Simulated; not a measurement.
Results at the PBE0-D4/def2-TZVP geometry: HOMO energy (PBE/def2-TZVPP) -5.12 eV; HOMO–LUMO gap (PBE0/def2-TZVPP) 6.09 eV; LUMO energy (ωB97M-V/def2-TZVPP) 1.44 eV.

Each molecule was computed in one conformer, which needn't be the lowest.

(1) Which molecule gave them?
A. `C/N=C/NC`
B. `CO/C(O)=C/C=O`
C. `O=C(/C=C(\O)c1ccccc1)C(F)(F)F`
D. `C/N=C(C)/C=C(/C)NC`

Answers

(1) B. The others give `C/N=C(C)/C=C(/C)NC`: -4.30, 5.08, 1.85; `O=C(/C=C(\O)c1ccccc1)C(F)(F)F`: -5.95, 5.02, -0.25; `C/N=C/NC`: -5.12, 7.35, 2.56.

Wall times of runs on species here: PBE0-D4/def2-TZVP vibrational analysis (2 runs), 3.6 to 5 min each. They ran on 4 threads of Arm Neoverse V2 or Intel Xeon Platinum 8375C. Shared hosts; development build.
